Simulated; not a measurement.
Values are calculated unless marked as measured or tabulated.
All-electron atom: Am I in [Rn] 5f(up 4, down 3) 7s2 (spins set by hand, not the high-spin state). Code: a radial shooting solver on a logarithmic mesh with Libxc functionals. Model: non-relativistic Kohn-Sham, PBE, spin-polarised, spherical densities, point nucleus; relativity is left out, which matters for an element this heavy.

Normalised radial functions P(r) = r R(r), r in bohr:

```
   r/bohr * 6p down, o 5f down, + 7s down (the largest magnitude, 0.976, reaches the edge; | marks zero, & curves that meet)
0.0005292                             &
0.0007346                             &
  0.00102                             &
 0.001404                             &
 0.001949                             &
 0.002706                             &+
 0.003757                             &+
 0.005215                             &+
 0.007239                             o&
  0.00997                             o&
  0.01384                             o+*
  0.01921                             &  *
  0.02667                            +o   *
  0.03702                            +o   *
  0.05139                            +|o*
  0.07078                            *+ o
  0.09825                        *    |+   o
   0.1364                        *    | +       o
   0.1893                             + *          o
   0.2628                          +  |       *    o
   0.3649                            +|  *o
   0.5025                  o *        |  +
   0.6975     o            *          |  +
   0.9683  o                       +  |    *
    1.344       o               +     |                    *
    1.866                o           +|                      *
     2.57                      o      |       +     *
    3.567                           o |    *        +
    4.952                            o|*           +
    6.874                             &       +
    9.543                             &  +
    13.25                             &+
```

6p down: eigenvalue -21.235 eV, 4 radial nodes at r = 0.0634, 0.174, 0.394, 0.882 bohr, <r> = 1.85 bohr, 90 % of the charge inside 2.69 bohr. 5f down: eigenvalue -8.972 eV, 1 radial node at r = 0.401 bohr, <r> = 1.21 bohr, 90 % of the charge inside 1.93 bohr. 7s down: eigenvalue -3.224 eV, 6 radial nodes at r = 0.0202, 0.0744, 0.182, 0.390, 0.821, 1.96 bohr, <r> = 4.80 bohr, 90 % of the charge inside 7.02 bohr.

The run behind this needed 0.3 s of wall time on one thread (processor not recorded).
